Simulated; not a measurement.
Reactions of CH₃FOSi, SMILES `CO[Si]F`.

Isolated molecules relaxed with PBE0-D4/def2-TZVP; ΔE leaves out vibrations. CCSD(T)/CBS is the MP2 limit (def2-TZVPP, def2-QZVPP) plus CCSD(T) − MP2 in def2-TZVPP, frozen cores. This one scheme is used for every species, atoms too. Functionals use def2-TZVPP. B3LYP here is the variant with VWN-RPA as its local correlation; programs differ in this. Open shells (•) are unrestricted, without spin–orbit coupling. Spin–orbit coupling would lower the free atoms: a little for C, F, O, Si. Bonds to Br, Ge, Mg are less sure, by a few kJ/mol each and by 10 to 20 or more in all where they break to atoms, as the def2 sets lack core-valence functions. Scalar relativity is left out up to krypton. One conformer a species, not always the lowest.

| reaction | CCSD(T)/CBS(def2) (eV) |
| --- | --- |
| `CO[Si]F` + `N[CH](F)[GeH3]` → `CO[SiH]` + `N[C](F)(F)[GeH3]` | 2.68 |
| `CO[Si]F` + H₂S → `F[Si]S` + CH₃OH | 0.64 |
| `CO[Si]F` + HBr → `CO[Si]Br` + H–F | 0.39 |
| `CO[Si]F` + NH₃ → `CO[Si]N` + H–F | ? |
| `CO[Si]F` → `F[SiH]` + `C=O` | 3.00 |
| `CO[Si]F` + `CC[SiH](F)[AlH2]` → `CC[Si]OC` + `F[SiH](F)[AlH2]` | ? |
| `CO[Si]F` → `FC1O[SiH2]1` | 2.83 |
| `CO[Si]F` + `[OH][Mg][O][SiH3]` → `C[O][Mg][O][SiH3]` + `O[Si]F` | 0.05 |
| `CO[Si]F` + `[SiH3]OBS` → `F[Si]O[SiH3]` + `COBS` | -0.17 |
| `CO[Si]F` → C• + F• + 3 H• + O• + Si• | ? |

**Question.** Fill in the missing values. (An estimate is asked.)

**Answer.** The program gave: `CO[Si]F` + NH₃ → `CO[Si]N` + H–F: +0.82 eV; `CO[Si]F` + `CC[SiH](F)[AlH2]` → `CC[Si]OC` + `F[SiH](F)[AlH2]`: +0.62 eV; `CO[Si]F` → C• + F• + 3 H• + O• + Si•: +28.77 eV.

Largest T1 diagnostic: 0.015, for `CO[SiH]`.

Wall-clock times of runs on species here (2 to 13 atoms): PBE0-D4/def2-TZVPP single point (24 runs), 0.15 to 7.5 s each; PBE0-D4/def2-TZVP relaxation (24 runs), 0.6 s to 4.6 min each; MP2/def2-QZVPP single point (15 runs), 8 to 46 s each; PBE0-D4/def2-TZVP vibrational analysis (21 runs), 1.2 s to 3.3 min each. They ran on 2 to 4 threads of various AMD EPYC, Arm Neoverse and Intel Xeon processors (where recorded). Some hosts were shared, and the program was a development build.
